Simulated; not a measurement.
Species: HSiOCl, charge 0, singlet. HSiOCl (SMILES O[Si]Cl).
B3LYP-D3(BJ)/def2-TZVP minimum from the program:
```xyz
4

Si     0.0035    -0.4947     0.7444
Cl     0.4099     1.2076    -0.4149
O     -0.7464    -1.4147    -0.4061
H     -1.0457    -2.2854    -0.1194
```

Atomisation energy term by term, kcal/mol (programs: the program). UHF or UKS for unpaired electrons; spin-orbit terms are left out. Correlated methods leave the cores frozen. Rows without X2C or -DK are non-relativistic. CBS(X,Y): correlation extrapolated as X^-3, Hartree-Fock from the larger set (Q,5: extrapolated as (X+1)exp(-9√X)). A bracket is a step between two methods taken in the basis named. 'core' is core correlation in cc-pwCVTZ (1s frozen past Ne), 'X2C' scalar relativity in cc-pVTZ-DK, both at CCSD(T). For partners of very few electrons the exact lower level stands in for a higher one.

| term | basis | kcal/mol |
|---|---|---|
| Hartree-Fock | CBS(cc-pV(Q+d)Z,cc-pV(5+d)Z) | 227.92 |
| CCSD correlation | CBS(cc-pV(Q+d)Z,cc-pV(5+d)Z) | 99.33 |
| (T) | CBS(cc-pV(Q+d)Z,cc-pV(5+d)Z) | 8.90 |
| CCSDT(Q) - CCSD(T) | cc-pV(T+d)Z | 0.07 |
| core correlation | cc-pwCVTZ | 0.78 |
| scalar relativity | X2C, cc-pVTZ-DK | -0.64 |
| minus zero-point energy | B3LYP-D3(BJ)/def2-TZVP, harmonic | -9.58 |
| sum: D0 |  | 326.8 |

The step beyond CCSD(T) by other levels: CCSDT(Q) in cc-pV(D+d)Z 0.66 kcal/mol.
